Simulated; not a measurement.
Reactions of `COB(C)O`.

Calculated with an electronic-structure code (gas phase, PBE0-D4/def2-TZVP geometries, no zero-point term in ΔE). CCSD(T)/CBS is the MP2 limit (def2-TZVPP, def2-QZVPP) plus CCSD(T) − MP2 in def2-TZVPP, frozen cores. This one scheme is used for every species. Double bonds are as drawn, so ΔE can hold a change between cis and trans. Functionals use def2-TZVPP. def2 core potentials past Kr. For Br, Ge, In, Se outer-core shells are correlated without core-valence functions, which leaves a few kJ/mol of doubt a bond. Scalar relativity is left out up to krypton. One conformer a species, not always the lowest.

```json
{"reaction": "`COB(C)O` + `[F][InH][Cl]` → `CBO` + `C[O][In]([F])[Cl]`", "CCSD/CBS(def2) (kJ/mol)": "130", "ωB97M-V (kJ/mol)": "140", "MP2/CBS(def2) (kJ/mol)": "123", "r2SCAN-D4 (kJ/mol)": "136"}
{"reaction": "`COB(C)O` + `C/C=C\\CC` → `COBO` + `CC/C=C\\CC`", "CCSD/CBS(def2) (kJ/mol)": "46", "ωB97M-V (kJ/mol)": "49", "MP2/CBS(def2) (kJ/mol)": "45", "r2SCAN-D4 (kJ/mol)": "52"}
{"reaction": "`COB(C)O` + `CC(C)[O][Al]([F])[Cl]` → `COB(O)C(C)C` + `C[O][Al]([F])[Cl]`", "CCSD/CBS(def2) (kJ/mol)": "45", "ωB97M-V (kJ/mol)": "47", "MP2/CBS(def2) (kJ/mol)": "44", "r2SCAN-D4 (kJ/mol)": "50"}
{"reaction": "`COB(C)O` + `C[CH]1[CH2][AlH]1` → `CB(C)O` + `CO[CH]1[CH2][AlH]1`", "CCSD/CBS(def2) (kJ/mol)": "165", "ωB97M-V (kJ/mol)": "161", "MP2/CBS(def2) (kJ/mol)": "167", "r2SCAN-D4 (kJ/mol)": "157"}
{"reaction": "`COB(C)O` + CH₃SH → `CSB(C)O` + CH₃OH", "CCSD/CBS(def2) (kJ/mol)": "66", "ωB97M-V (kJ/mol)": "66", "MP2/CBS(def2) (kJ/mol)": "57", "r2SCAN-D4 (kJ/mol)": "61"}
{"reaction": "`COB(C)O` + `[OH][GeH2][SeH]` → `CB(O)[SeH]` + `C[O][GeH2][OH]`", "CCSD/CBS(def2) (kJ/mol)": "101", "ωB97M-V (kJ/mol)": "106", "MP2/CBS(def2) (kJ/mol)": "97", "r2SCAN-D4 (kJ/mol)": "104"}
{"reaction": "`COB(C)O` + `CNBCBr` → `COB(O)Br` + `CCBNC`", "CCSD/CBS(def2) (kJ/mol)": "-76", "ωB97M-V (kJ/mol)": "-76", "MP2/CBS(def2) (kJ/mol)": "-81", "r2SCAN-D4 (kJ/mol)": "-78"}
{"reaction": "`COB(C)O` + `COC(C)OC` → `COB(O)OC` + `COC(C)C`", "CCSD/CBS(def2) (kJ/mol)": "-124", "ωB97M-V (kJ/mol)": "-117", "MP2/CBS(def2) (kJ/mol)": "-125", "r2SCAN-D4 (kJ/mol)": "-115"}
{"reaction": "`COB(C)O` + `[NH2][In]([SH])[Br]` → `COB(C)S` + `[NH2][In]([OH])[Br]`", "CCSD/CBS(def2) (kJ/mol)": "123", "ωB97M-V (kJ/mol)": "125", "MP2/CBS(def2) (kJ/mol)": "117", "r2SCAN-D4 (kJ/mol)": "120"}
{"reaction": "`COB(C)O` + `[OH][GeH]([OH])[OH]` → `C[O][GeH]([OH])[OH]` + `COBO`", "CCSD/CBS(def2) (kJ/mol)": "103", "ωB97M-V (kJ/mol)": "103", "MP2/CBS(def2) (kJ/mol)": "108", "r2SCAN-D4 (kJ/mol)": "104"}
```

Task: Give the CCSD(T)/CBS values in the same order. (Estimate.)

Result: Computed: 126, 46, 45, 163, 62, 99, -76, -122, 118, 103 kJ/mol.

Largest T1 diagnostic: 0.016, for `C[O][In]([F])[Cl]`.

Wall-clock times of runs on species here (4 to 18 atoms): PBE0-D4/def2-TZVPP single point (30 runs), 0.35 to 4.4 s each on 2 to 4 threads, plus one NVIDIA H100 GPU for 4 of the runs; wB97M-V/def2-TZVPP single point (30 runs), 1.1 to 17 s each on 2 to 4 threads, plus one NVIDIA H100 GPU for 4 of the runs; PBE0-D4/def2-TZVP relaxation (30 runs), 2.7 to 95 s each on 2 to 4 threads, plus one NVIDIA H100 GPU for 5 of the runs; PBE0-D4/def2-TZVP vibrational analysis (24 runs), 7.5 s to 5.2 min each on 2 to 4 threads, plus one NVIDIA H100 GPU for 2 of the runs. They ran on various AMD EPYC, Arm Neoverse and Intel Xeon processors (where recorded). Some hosts and some GPUs were shared with other jobs. The program was a development build.
